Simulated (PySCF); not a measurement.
Job file and geometry (Å, from GFN2-xTB) of an NMR shielding run on SMILES C=C([BH2-][N+]#CC)CCl, C5H9BClN, GIAO PBE0/pcSseg-1 NMR shielding, non-relativistic, gas phase (PySCF); density fitting, a coarse starting grid and PySCF grid level 2 are the driver's defaults:

```
$ OMP_NUM_THREADS=1 python probes_run.py task.json out

{"job": {"kind": "nmr", "xc": "PBE0", "basis": "pcSseg-1"}, "charge": 0, "multiplicity": 1}
C     -2.151284    -1.508146     0.384966
C     -1.407760    -0.423384     0.213624
B     -0.419930     0.172095     1.355073
N      0.879466     0.375288     0.690279
C      1.817624     0.478900     0.036354
C      2.988645     0.607584    -0.770470
C     -1.526452     0.325534    -1.078625
Cl    -0.218221    -0.158498    -2.219779
H     -2.104003    -2.081435     1.294508
H     -2.847496    -1.865646    -0.362678
H     -0.224400    -0.583990     2.250580
H     -0.782115     1.249158     1.720482
H      2.867940     1.446258    -1.456383
H      3.862762     0.774293    -0.141181
H      3.124921    -0.305453    -1.350365
H     -1.408981     1.400636    -0.944941
H     -2.457714     0.108837    -1.606102
```

Task: What does the program print?

Result: 
```
coarse grid: 14784 points
cycle   1  E = -735.0342483514  dE =  1.013e+00  |g| = 5.315e-01  |ddm| = 3.630e+00
cycle   2  E = -734.8750419994  dE =  1.592e-01  |g| = 1.004e+00  |ddm| = 1.367e+00
cycle   3  E = -735.1123958867  dE = -2.374e-01  |g| = 1.910e-01  |ddm| = 8.112e-01
cycle   4  E = -735.1196774726  dE = -7.282e-03  |g| = 5.896e-02  |ddm| = 1.672e-01
cycle   5  E = -735.1203822018  dE = -7.047e-04  |g| = 1.645e-02  |ddm| = 5.667e-02
cycle   6  E = -735.1204505030  dE = -6.830e-05  |g| = 4.968e-03  |ddm| = 1.951e-02
cycle   7  E = -735.1204558379  dE = -5.335e-06  |g| = 1.893e-03  |ddm| = 5.384e-03
final grid: 138336 points
cycle   8  E = -735.1652272508  dE = -4.431e-05  |g| = 8.787e-03  |ddm| = 3.358e-02
cycle   9  E = -735.1652129458  dE =  1.431e-05  |g| = 1.143e-02  |ddm| = 1.855e-02
cycle  10  E = -735.1652454285  dE = -3.248e-05  |g| = 2.839e-03  |ddm| = 1.158e-02
cycle  11  E = -735.1652472154  dE = -1.787e-06  |g| = 7.325e-04  |ddm| = 2.254e-03
cycle  12  E = -735.1652473168  dE = -1.014e-07  |g| = 2.538e-04  |ddm| = 5.451e-04
cycle  13  E = -735.1652473300  dE = -1.324e-08  |g| = 5.806e-05  |ddm| = 1.808e-04
cycle  14  E = -735.1652473308  dE = -8.049e-10  |g| = 1.568e-05  |ddm| = 7.075e-05
converged SCF energy = -735.1652473308

GIAO shielding tensors (ppm)
atom      isotropic    diamagn.    paramagn.     s11        s22        s33       span
  0 C       53.498     252.289    -198.791    -54.149     74.559    140.083    194.232
  1 C       26.443     259.314    -232.871   -101.503      4.625    176.207    277.711
  2 B      130.696     188.951     -58.255    120.645    132.624    138.819     18.175
  3 N       38.570     331.447    -292.877   -106.485   -101.550    323.746    430.231
  4 C       65.472     272.199    -206.727    -29.370    -18.062    243.848    273.218
  5 C      183.333     249.036     -65.704    173.456    177.281    199.261     25.805
  6 C      127.921     248.563    -120.642    106.840    133.176    143.745     36.905
  7 Cl     810.053    1150.628    -340.574    605.809    759.356   1064.995    459.186
  8 H       26.076      31.428      -5.352     23.489     24.670     30.070      6.581
  9 H       25.984      30.888      -4.905     22.019     25.213     30.719      8.700
 10 H       29.316      30.669      -1.353     25.998     29.518     32.432      6.434
 11 H       29.201      29.808      -0.607     26.468     28.759     32.376      5.909
 12 H       29.255      27.847       1.408     24.440     27.773     35.552     11.112
 13 H       29.472      24.914       4.557     24.407     26.683     37.325     12.919
 14 H       29.270      28.483       0.786     24.455     28.048     35.307     10.852
 15 H       27.215      31.135      -3.921     24.144     25.347     32.152      8.009
 16 H       27.417      31.125      -3.708     22.149     26.285     33.816     11.667
```

Size and cost of the density-fitted run: 188 basis functions, 77 s wall time on 1 thread of an Intel Xeon, shared host; peak memory 0.97 GiB.
